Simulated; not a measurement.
Two isomers of C3H7ClSi: A = `C=CC[SiH2]Cl`, B = `C[Si@H]1C[C@H]1Cl`.

Calculated with an electronic-structure code (gas phase, PBE0-D4/def2-TZVP geometries, no zero-point term in ΔE). CCSD(T)/CBS adds triple-zeta CCSD(T) − MP2 to the extrapolated MP2 energy (def2 sets, frozen cores). Functionals use def2-TZVPP. B3LYP here is the variant with VWN-RPA as its local correlation; programs differ in this. One conformer a species, not always the lowest.

A:

Z-matrix (Å, degrees):
```
C
C 1 1.491
Si 1 1.874 2 108.5
H 1 1.094 2 111.6 3 -119.2
H 1 1.094 2 111.7 3 119.8
C 2 1.328 1 125.2 3 97.4
H 2 1.088 1 116.0 3 -79.8
Cl 3 2.062 1 110.3 2 172.9
H 3 1.482 1 110.2 2 -68.2
H 3 1.483 1 110.7 2 53.9
H 6 1.083 2 121.3 1 -177.8
H 6 1.086 2 121.6 1 2.7
```

B:

Z-matrix (Å, degrees):
```
C
Si 1 1.855
H 1 1.092 2 109.4
H 1 1.092 2 110.7 3 -119.3
H 1 1.092 2 111.3 3 120.1
C 2 1.851 1 119.7 3 -33.5
C 2 1.853 1 119.3 3 23.4
H 2 1.481 1 116.3 3 172.7
H 6 1.086 2 116.8 1 -2.0
H 6 1.085 2 123.1 1 -149.4
Cl 7 1.766 2 121.8 1 2.1
H 7 1.084 2 120.7 1 148.6
```

(1) Which isomer does CCSD(T)/CBS put lower? Give the gap. (Estimate.)

(2) Give E(B) − E(A) in kJ/mol with HF/def2-TZVPP, CCSD/def2-TZVPP, PBE0-D4, MP2/def2-TZVPP, r2SCAN-D4, CCSD(T)/def2-TZVPP, B3LYP-D4. (Best estimate.)

Largest T1 diagnostic: 0.010.

## Answers

(1) Computed: A, by 163.2 kJ/mol.

(2) The calculation gave: HF/def2-TZVPP 201.5, CCSD/def2-TZVPP 168.0, PBE0-D4 144.9, MP2/def2-TZVPP 158.3, r2SCAN-D4 151.1, CCSD(T)/def2-TZVPP 164.2, B3LYP-D4 166.2. None reverses the order clearly.

From PBE to PBE0 (25 % exact exchange), in def2-TZVPP and without D4, E(B) − E(A) moves by +3.8 kJ/mol. In def2-TZVPP, CCSD(T) changes the Hartree–Fock value by −37.4 kJ/mol (the triples alone add −3.8 kJ/mol) and MP2 changes it by −43.2 kJ/mol.

Wall-clock times of runs on species here (12 atoms): PBE0-D4/def2-TZVPP single point (2 runs), 1.9 to 3.8 s each; r2SCAN-D4/def2-TZVPP single point (2 runs), 2.5 to 6 s each; B3LYP-D4/def2-TZVPP single point (2 runs), 3.1 to 6.5 s each; PBE0-D4/def2-TZVP relaxation (2 runs), 15 to 52 s each; PBE0-D4/def2-TZVP vibrational analysis, 1.7 min; CCSD(T)/def2-TZVPP single point (2 runs), 47 s to 3.3 min each. They ran on 4 threads of Arm Neoverse V1 or Intel Xeon 6975P-C. The hosts were shared, and the program was a development build.
